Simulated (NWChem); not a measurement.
System: GaH5O; SMILES of its parts O.[GaH3]

Input file for NWChem:

```
start job
memory heap 200 mb stack 900 mb global 1100 mb
geometry units angstroms noautoz
  Ga    -0.026095    -0.492659     0.019269
  H      1.469857    -0.569925    -0.493681
  H     -0.274694    -0.584118     1.580348
  H     -1.196826    -0.850317    -0.967605
  O     -0.117312     1.686126    -0.043594
  H      0.734099     2.041879    -0.327963
  H     -0.266131     2.034692     0.844481
end
basis spherical
  Ga library def2-tzvp
  H library def2-tzvp
  O library def2-tzvp
end
dft
  xc xtpss03 ctpss03
  iterations 150
  mulliken
end
task dft energy
```

NWChem printed, in part:

```
             Northwest Computational Chemistry Package (NWChem) 7.3.0
             --------------------------------------------------------

 C1  symmetry detected

                             Geometry "geometry" -> ""
                             -------------------------

 Output coordinates in angstroms (scale by  1.889725989 to convert to a.u.)

  No.       Tag          Charge          X              Y              Z
 ---- ---------------- ---------- -------------- -------------- --------------
    1 Ga                  31.0000     0.00000016    -0.49918082    -0.00716482
    2 H                    1.0000     1.36125963    -0.59787692     0.79545081
    3 H                    1.0000    -1.34887461    -0.59837783     0.81613989
    4 H                    1.0000    -0.01192208    -0.82934902    -1.54446682
    5 O                    8.0000    -0.00014562     1.68125604    -0.07837901
    6 H                    1.0000     0.77092213     2.02468489     0.39048959
    7 H                    1.0000    -0.77022515     2.02547602     0.39152808

 Effective nuclear repulsion energy (a.u.)     118.7826185363

                                 NWChem DFT Module
                                 -----------------

 Summary of "ao basis" -> "ao basis" (spherical)
 ------------------------------------------------------------------------------
       Tag                 Description            Shells   Functions and Types
 ---------------- ------------------------------  ------  ---------------------
 Ga                        def2-tzvp                16       48   6s5p4d1f
 H                         def2-tzvp                 4        6   3s1p
 O                         def2-tzvp                11       31   5s3p2d1f

            General Information
            -------------------
          SCF calculation type: DFT
          Wavefunction type:  closed shell.
          No. of atoms     :     7
          No. of electrons :    44
           Alpha electrons :    22
            Beta electrons :    22
          Charge           :     0
          Spin multiplicity:     1
          Use of symmetry is: off; symmetry adaption is: off
          Maximum number of iterations: 150
          AO basis - number of functions:   109
                     number of shells:    47
          Convergence on energy requested:  1.00D-06
          Convergence on density requested:  1.00D-05
          Convergence on gradient requested:  5.00D-04

              XC Information
              --------------
                  TPSS metaGGA Exchange Functional  1.000
             TPSS03 metaGGA Correlation Functional  1.000

             Grid Information
             ----------------
          Grid used for XC integration:  medium
          Radial quadrature: Mura-Knowles
          Angular quadrature: Lebedev.
          Tag              B.-S. Rad. Rad. Pts. Rad. Cut. Ang. Pts.
          ---              ---------- --------- --------- ---------
          Ga                  1.30      112          10.0       590
          H                   0.35       45          10.0       434
          O                   0.60       49           9.0       434
          Grid pruning is: on
          Number of quadrature shells:   386
          Spatial weights used:  Erf1

      Superposition of Atomic Density Guess
      -------------------------------------

 Sum of atomic energies:       -2000.50803754

      Non-variational initial energy
      ------------------------------

 Total energy =   -2000.969769
 1-e energy   =   -3026.660473
 2-e energy   =     906.908086
 HOMO         =      -0.346901
 LUMO         =       0.006818

     ---------------------------------------------
      Total Density - Mulliken Population Analysis
     ---------------------------------------------

    Atom       Charge   Shell Charges
 -----------   ------   -------------------------------------------------------
    1 Ga  31    30.61   2.00  2.00  1.17  0.80  0.79  0.49  5.98  4.44  1.55  0.86  0.42  8.86  1.16  0.00  0.07  0.02
    2 H    1     1.19   0.23  0.58  0.38  0.00
    3 H    1     1.19   0.23  0.58  0.38  0.00
    4 H    1     1.19   0.23  0.58  0.38  0.00
    5 O    8     8.76   0.79  1.18  0.58  0.93  0.25  1.97  2.15  0.89  0.00  0.01  0.00
    6 H    1     0.53   0.20  0.25  0.05  0.04
    7 H    1     0.53   0.20  0.25  0.05  0.04

   convergence    iter        energy       DeltaE   RMS-Dens  Diis-err
 ---------------- ----- ----------------- --------- --------- ---------
 d= 0,ls=0.0,diis     1  -2003.0569873390 -2.12D+03  5.08D-03  6.42D-01
 d= 0,ls=0.0,diis     2  -2003.0664688900 -9.48D-03  3.11D-03  5.44D-01
 d= 0,ls=0.0,diis     3  -2003.0947040226 -2.82D-02  1.24D-03  1.27D-01
 d= 0,ls=0.0,diis     4  -2003.1039840430 -9.28D-03  2.59D-04  4.29D-03
 d= 0,ls=0.0,diis     5  -2003.1042707876 -2.87D-04  7.85D-05  6.44D-04
  Resetting Diis
 d= 0,ls=0.0,diis     6  -2003.1043075668 -3.68D-05  1.17D-05  4.96D-06
 d= 0,ls=0.0,diis     7  -2003.1043079546 -3.88D-07  5.40D-06  1.80D-07

         Total DFT energy =    -2003.104307954605
      One electron energy =    -3027.347856617936
           Coulomb energy =      990.925774569583
    Exchange-Corr. energy =      -85.464844442529
 Nuclear repulsion energy =      118.782618536277

 Numeric. integr. density =       43.999975634430

                       DFT Final Molecular Orbital Analysis
                       ------------------------------------

 Vector   20  Occ=2.000000D+00  E=-3.325257D-01
              MO Center= -2.7D-04,  6.6D-01, -1.4D-01, r^2= 2.9D+00
   Bfn.  Coefficient  Atom+Function         Bfn.  Coefficient  Atom+Function
  ----- ------------  ---------------      ----- ------------  ---------------
    73      0.315750  5 O  py                 5      0.311852  1 Ga s
    76      0.263629  5 O  py                74     -0.207249  5 O  pz
    79      0.201194  5 O  py                77     -0.173959  5 O  pz
    80     -0.132892  5 O  pz                 6      0.128489  1 Ga s
     4     -0.125864  1 Ga s                 62      0.117824  4 H  s

 Vector   21  Occ=2.000000D+00  E=-2.493159D-01
              MO Center=  1.4D-02, -5.5D-01,  5.7D-01, r^2= 2.7D+00
   Bfn.  Coefficient  Atom+Function         Bfn.  Coefficient  Atom+Function
  ----- ------------  ---------------      ----- ------------  ---------------
    16      0.303845  1 Ga px                50      0.244016  2 H  s
    56     -0.241651  3 H  s                 51      0.181984  2 H  s
    57     -0.180103  3 H  s                 10     -0.147404  1 Ga px
    19      0.141266  1 Ga px                49      0.137148  2 H  s
    55     -0.135842  3 H  s                 25      0.120396  1 Ga d  1

 Vector   22  Occ=2.000000D+00  E=-2.458056D-01
              MO Center= -1.3D-02, -6.3D-01, -5.0D-01, r^2= 2.8D+00
   Bfn.  Coefficient  Atom+Function         Bfn.  Coefficient  Atom+Function
  ----- ------------  ---------------      ----- ------------  ---------------
    18      0.303404  1 Ga pz                62     -0.279399  4 H  s
    63     -0.204425  4 H  s                 61     -0.155419  4 H  s
    12     -0.147198  1 Ga pz                56      0.145594  3 H  s
    50      0.141615  2 H  s                 21      0.124085  1 Ga pz
    57      0.118586  3 H  s                 51      0.115393  2 H  s

 Vector   23  Occ=0.000000D+00  E=-4.694503D-02
              MO Center= -1.6D-04,  1.1D+00,  3.2D-01, r^2= 5.4D+00
   Bfn.  Coefficient  Atom+Function         Bfn.  Coefficient  Atom+Function
  ----- ------------  ---------------      ----- ------------  ---------------
    71      0.888623  5 O  s                100     -0.589517  6 H  s
   106     -0.589702  7 H  s                 20     -0.418246  1 Ga py
    17     -0.264663  1 Ga py                69      0.189643  5 O  s
    80      0.165386  5 O  pz                99     -0.129323  6 H  s
   105     -0.129325  7 H  s                  6      0.125524  1 Ga s

 Vector   24  Occ=0.000000D+00  E= 2.189867D-02
              MO Center=  1.8D-05,  7.8D-02,  2.2D-01, r^2= 6.9D+00
   Bfn.  Coefficient  Atom+Function         Bfn.  Coefficient  Atom+Function
  ----- ------------  ---------------      ----- ------------  ---------------
    20      0.984805  1 Ga py               100     -0.834781  6 H  s
   106     -0.835034  7 H  s                 71      0.547020  5 O  s
    79      0.335736  5 O  py                17      0.304555  1 Ga py
    80      0.209392  5 O  pz                63      0.187229  4 H  s
    73      0.184193  5 O  py                57      0.153042  3 H  s

 Vector   25  Occ=0.000000D+00  E= 4.374238D-02
              MO Center=  2.8D-03,  2.1D+00,  5.4D-01, r^2= 3.8D+00
   Bfn.  Coefficient  Atom+Function         Bfn.  Coefficient  Atom+Function
  ----- ------------  ---------------      ----- ------------  ---------------
   100      1.502965  6 H  s                106     -1.503751  7 H  s
    78     -0.692938  5 O  px                19     -0.275859  1 Ga px
    72     -0.269455  5 O  px                57     -0.197962  3 H  s
    51      0.191893  2 H  s                 75     -0.163240  5 O  px
    99      0.159788  6 H  s                105     -0.159883  7 H  s

     ---------------------------------------------
      Total Density - Mulliken Population Analysis
     ---------------------------------------------

    Atom       Charge   Shell Charges
 -----------   ------   -------------------------------------------------------
    1 Ga  31    30.81   2.00  2.00  1.18  0.78  0.87  0.36  5.98  4.49  1.52  1.07  0.45  8.75  1.10  0.15  0.08  0.02
    2 H    1     1.13   0.23  0.56  0.33  0.00
    3 H    1     1.13   0.23  0.56  0.33  0.00
    4 H    1     1.11   0.23  0.56  0.32  0.00
    5 O    8     8.52   0.79  1.18  0.59  0.92  0.29  1.92  1.93  0.89  0.00  0.02  0.00
    6 H    1     0.64   0.26  0.31  0.03  0.04
    7 H    1     0.64   0.26  0.31  0.03  0.04

     -------------------------------------------
      Total Density - Lowdin Population Analysis
     -------------------------------------------

    Atom       Charge   Shell Charges
 -----------   ------   -------------------------------------------------------
    1 Ga  31    30.96   2.00  2.00  1.11  0.84  0.56  0.38  5.92  4.02  2.02  1.02  0.71  8.42  1.20  0.43  0.25  0.08
    2 H    1     1.12   0.24  0.50  0.37  0.02
    3 H    1     1.12   0.24  0.50  0.37  0.02
    4 H    1     1.12   0.24  0.50  0.37  0.02
    5 O    8     8.06   0.87  1.09  0.54  0.59  0.29  1.76  1.89  0.99  0.00  0.03  0.00
    6 H    1     0.81   0.25  0.31  0.10  0.15
    7 H    1     0.81   0.25  0.31  0.10  0.15

     Multipole analysis of the density
     ---------------------------------

     L   x y z        total         alpha         beta         nuclear
     -   - - -        -----         -----         ----         -------
     0   0 0 0     -0.000000    -22.000000    -22.000000     44.000000

     1   1 0 0      0.000150      0.000075      0.000075      0.000000
     1   0 1 0      1.479494      0.739747      0.739747      0.000000
     1   0 0 1      0.507027      0.253514      0.253514      0.000000

     2   2 0 0    -19.793091    -18.574590    -18.574590     17.356089
     2   1 1 0     -0.001943     -0.004541     -0.004541      0.007140
     2   1 0 1      0.000566      0.000423      0.000423     -0.000280
     2   0 2 0    -13.255801    -77.947118    -77.947118    142.638435
     2   0 1 1      2.365568     -0.526472     -0.526472      3.418511
     2   0 0 2    -21.384071    -17.906867    -17.906867     14.429664
```

Level: TPSS/def2-TZVP. All runs use the structure optimised with PBE0/def2-SVP.
